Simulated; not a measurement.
Breaking the B1–H2 bond in BH5O (SMILES B.O) (multiplicity 1 held, fragments rigid). Energies count from the point at 1.199 Å.
Geometry at that point (charge 0, multiplicity 1):
```
atom    x (Å)    y (Å)    z (Å)
----  -------  -------  -------
B      0.8751   0.0707   0.3783
H      1.2551  -1.0667   0.3823
H      1.3918   0.7923  -0.4363
H      0.6617   0.5639   1.4504
O     -0.7315  -0.1139  -0.2325
H     -0.6894  -0.4888  -1.1221
H     -1.1429   0.7573  -0.3059
```

R- and RO- levels are restricted; in cc, def2 and unpolarised 6-31G sets they are followed outwards from rest. Unrestricted levels (U-) break spin symmetry where that is lower. Active spaces are followed from a long bond inwards. Levels need not reach the same state.

Cores are frozen in the correlated methods.

Run with an electronic-structure code.

| level | energy at R = 3.838 Å (kcal/mol) |
|---|---|
| U-PBE/cc-pVTZ | 105.22 |
| R-wB97X-V/cc-pVTZ | 148.63 |
| U-wB97X-V/cc-pVTZ | 110.97 |
| U-MP2/cc-pVTZ | 107.21 |
| R-CCSD/cc-pVTZ | 117.95 |
| R-CCSD(T)/cc-pVTZ | 93.21 |
| CASSCF(2,2)/cc-pVTZ | [?] |
| FIC-NEVPT4(SD) on CASSCF(2,2)/cc-pVTZ | 107.93 |
| FIC-MRCISD+Q on CASSCF(2,2)/cc-pVTZ | 108.32 |

At this distance restricted coupled cluster fails, because one closed-shell determinant cannot describe the broken bond: R-CCSD ends too high and R-CCSD(T) too low against the FIC-NEVPT4(SD) and FIC-MRCISD+Q values, so neither gives the bond's true energy.

Question: Fill in the missing entries.

Answer: 
- CASSCF(2,2)/cc-pVTZ, energy at R = 3.838 Å (kcal/mol): 96.03

Doubts at one or more of the structures used: a spin-contaminated determinant (U-PBE/cc-pVTZ, U-wB97X-V/cc-pVTZ, U-MP2/cc-pVTZ); a restricted determinant that unrestricted orbitals would lower (R-wB97X-V/cc-pVTZ, R-CCSD/cc-pVTZ, R-CCSD(T)/cc-pVTZ); other coupled-cluster roots lie near (R-CCSD/cc-pVTZ, R-CCSD(T)/cc-pVTZ); T1 above 0.05 (R-CCSD/cc-pVTZ, R-CCSD(T)/cc-pVTZ).
